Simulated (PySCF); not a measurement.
C2H3ClF2Si, SMILES [Si@H](/C=C\F)(Cl)F.

Coordinates come from a PBE0-D3(BJ)/def2-SVP optimisation. The structure was generated by enumeration; whether it is a known compound was not checked. The values are those of a single conformer.

Two levels are set side by side: TDDFT-PBE/def2-SVPD (PySCF) and TDDFT-B3LYP/def2-SVPD (PySCF). Vertical, same geometry. The lowest singlet is HOMO−1→LUMO 93 % with PBE and HOMO−1→LUMO 66 %, HOMO→LUMO 29 % with the other functional; states are paired by order. Differences are taken from unrounded values.

| quantity | TDDFT-B3LYP |
|---|---|
| lowest singlet excitation (eV) | 6.50 |
| lowest triplet excitation (TDA) (eV) | 4.22 |
| first bright state (f over 0.05) (eV) | 6.50 |
| its oscillator strength | 0.09 |

### Question
What does TDDFT-PBE give, and how far is it from TDDFT-B3LYP? (An estimate is asked for; the answer gives what the named calculation found.)

### Answer

```
quantity                               TDDFT-PBE  TDDFT-PBE minus TDDFT-B3LYP
-------------------------------------  ---------  ---------------------------
lowest singlet excitation (eV)              5.76                        -0.75
lowest triplet excitation (TDA) (eV)        4.23                         0.01
first bright state (f over 0.05) (eV)       6.14                        -0.37
its oscillator strength                     0.13                         0.05
```

A lower first singlet is the usual sign of a functional without exact exchange. Differences between two approximate levels are no errors against the true value.

Rough cost on one machine, each run with all the roots and properties that it gave: TDDFT-B3LYP against TDDFT-PBE about 4 times.
